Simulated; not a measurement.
A geometry optimisation was started from the structure below. F3H5Si3 (intended: SMILES F[SiH](F)[Si@H](F)[SiH3]), torsions set: F1-Si2-Si4-Si6 = 0 deg, Si2-Si4-Si6-H9 = -120 deg.

```xyz
11

F      1.7983    -1.2829     0.8964
Si     1.2674    -1.1456    -0.6980
F      0.8028    -2.6627    -1.2685
Si    -0.4787     0.2426    -0.7798
F     -0.1102     1.5527    -1.7752
Si    -0.9247     0.9749     1.2812
H      2.3541    -0.6162    -1.5350
H     -1.6492    -0.4693    -1.3136
H     -2.2929     0.5865     1.6539
H      0.0331     0.3804     2.2253
H     -0.8000     2.4395     1.3132
```
Charge 0, spin multiplicity 1.

Calculation: PBE0/def2-TZVP, restricted.

After 30 energy evaluations the energy has fallen by 16.0 kcal/mol and the intended bonds are there. The end point (C1): minimum. The set torsions now read -52, -59°.

Final geometry:
```xyz
11

F      2.3348    -1.1598     0.3413
Si     1.2371    -1.3157    -0.8023
F      0.3702    -2.6060    -0.4470
Si    -0.2153     0.5387    -0.7720
F      0.6064     1.8227    -1.2967
Si    -1.0994     0.9532     1.3618
H      1.9563    -1.5891    -2.0679
H     -1.3112     0.2782    -1.7467
H     -1.8418    -0.2637     1.7860
H     -0.0066     1.2306     2.3285
H     -2.0306     2.1108     1.3148
```

Bonds are judged by distance (1.2 times the sum of covalent radii, 1.32 for bridging hydrogen, 1.5 where pieces are held stiffly; atoms across a flat four-ring of two O, N, S or halogen bridges, and doubly bridged s-block atoms, are not joined).
